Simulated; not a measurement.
## Worked example: the enthalpy of CHBr2Cl + CH2BrF → CH2BrCl + CHBr2F

Gas-phase species: CHBr2Cl (chlorodibromomethane) `ClC(Br)Br`, singlet; CH2BrF (bromofluoromethane) `FCBr`, singlet; CH2BrCl (bromochloromethane) `ClCBr`, singlet; CHBr2F (dibromofluoromethane) `FC(Br)Br`, singlet. The partners trade Br for H; both sit on C, so the bond types are kept.

Shapes, held fixed at every level: PBE0-D4/def2-TZVP. Programs: an electronic-structure code. The zero-point and thermal terms to 298 K, harmonic and unscaled (PBE0-D4/def2-TZVP), stand in the table.

At PBE0-D4/def2-TZVPP; 1 Eh = 2625.50 kJ/mol:

| species | energy (Eh) | H(298 K) − E (kJ/mol) | tabulated ΔfH (kJ/mol) |
| --- | --- | --- | --- |
| CHBr2Cl | -5646.447555 | 64.6 | -3.0 |
| CH2BrF | -2712.919362 | 91.8 | -212.4 |
| CH2BrCl | -3073.195015 | 88.1 | -44.7 |
| CHBr2F | -5286.176699 | 68.1 | -179.5 |

Q: Work out the reaction enthalpy at 298 K from the calculation and from the table of heats.

A: 
1. Electronic: (-3073.195015) + (-5286.176699) − [(-5646.447555) + (-2712.919362)] = -0.004797 Eh = -12.6 kJ/mol.
2. Zero-point and thermal: (88.1) + (68.1) − [(64.6) + (91.8)] = -0.2 kJ/mol.
3. Computed ΔH = -12.8 kJ/mol.
4. From the heats of formation (Active Thermochemical Tables): (-44.7) + (-179.5) − [(-3.0) + (-212.4)] = -8.8 kJ/mol.
5. Computed less tabulated: -4.0 kJ/mol. Tabulated heats carry uncertainties of their own.

Relativity is left out for Br.

Wall-clock times with 5 atoms in the input: PBE0-D4/def2-TZVPP single point (4 runs), 0.85 to 2.6 s each; PBE0-D4/def2-TZVP vibrational analysis (4 runs), 14 to 59 s each. They ran on 2 to 4 threads of Arm Neoverse V1 or Arm Neoverse V2 (where recorded). Each time covers all that its run computed. Some hosts were shared, and the program was a development build.
